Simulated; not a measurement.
Results of a calculation; reference values are marked as such.
All-electron atom: Cm XXXI in [Kr] 4d10 4f14 5s2 5p4.

Level of theory: Dirac Kohn-Sham, relativistic LDA (MacDonald-Vosko exchange, VWN5 correlation), spin-unpolarised, spherical densities, finite nucleus; open shells fill j = l - 1/2 first; Fermi nuclear charge, rms radius 5.8153 fm (a radial shooting solver on a logarithmic mesh with Libxc functionals).

Energy parts (eV):
| part | energy |
|---|---|
| total | -839713.52 |
| kinetic | 1049051.25 |
| electron-nucleus | -2130401.34 |
| Hartree | 252202.13 |
| exchange-correlation | -10565.55 |

Orbitals (lengths in bohr, moments of r in powers of bohr; <r^-3> diverges for s and p1/2):
orbital  occ.  eigenvalue (eV)      <r^2>  <r^-3>  small-component weight
1s1/2       2        -128195.4  0.0002343       -                1.39e-01
2s1/2       2        -25059.75   0.003422       -                3.32e-02
2p1/2       2        -24267.75   0.002332       -                3.34e-02
2p3/2       4        -19604.93   0.003488   40850                2.78e-02
3s1/2       2        -7042.887    0.02209       -                1.15e-02
3p1/2       2        -6675.623    0.01972       -                1.15e-02
3p3/2       4        -5584.600    0.02573   10360                9.83e-03
3d3/2       4        -5002.069    0.01914    1861                9.74e-03
3d5/2       6        -4784.188    0.02073    1397                9.33e-03
4s1/2       2        -2437.529     0.1003       -                4.31e-03
4p1/2       2        -2267.980    0.09904       -                4.22e-03
4p3/2       4        -1971.662     0.1243    2862                3.59e-03
4d3/2       4        -1701.191     0.1209   490.2                3.39e-03
4d5/2       6        -1646.403     0.1285   358.5                3.24e-03
4f5/2       6        -1289.241     0.1155   92.75                2.92e-03
4f7/2       8        -1273.998     0.1189   86.46                2.86e-03
5s1/2       2        -1123.060     0.3707       -                1.69e-03
5p1/2       2        -1049.891     0.3861       -                1.62e-03
5p3/2       2        -957.7359     0.4603   920.8                1.44e-03
5d3/2       0        -843.2276     0.4991   151.9                1.32e-03
5d5/2       0        -826.2775     0.5208   112.5                1.28e-03
6s1/2       0        -651.0971      1.028       -                8.87e-04

The highest occupied level is 5p3/2 at -957.74 eV. For comparison, the ionisation energy in NIST's Atomic Spectra Database is 990 eV (theoretical). In exact Kohn-Sham theory the highest level is minus the ionisation energy, but local and semilocal functionals leave it too shallow, through self-interaction and a potential that decays too fast; potentials with the right tail come closer. The density falls to 0.001 e/bohr^3 at r = 1.39 bohr. Summed over all electrons, <r^2> = 6.643 bohr^2, which gives a Langevin (diamagnetic) susceptibility term of -5.26 x 10^-6 cm^3/mol. The electron density at the nucleus is 8.512e+06 e/bohr^3.

Beside tabulated values, note that spin-unpolarised runs miss the spin-polarisation part of the exchange energy of open shells.

Timing: the run behind this took 0.15 s of wall time on one thread (processor not recorded).
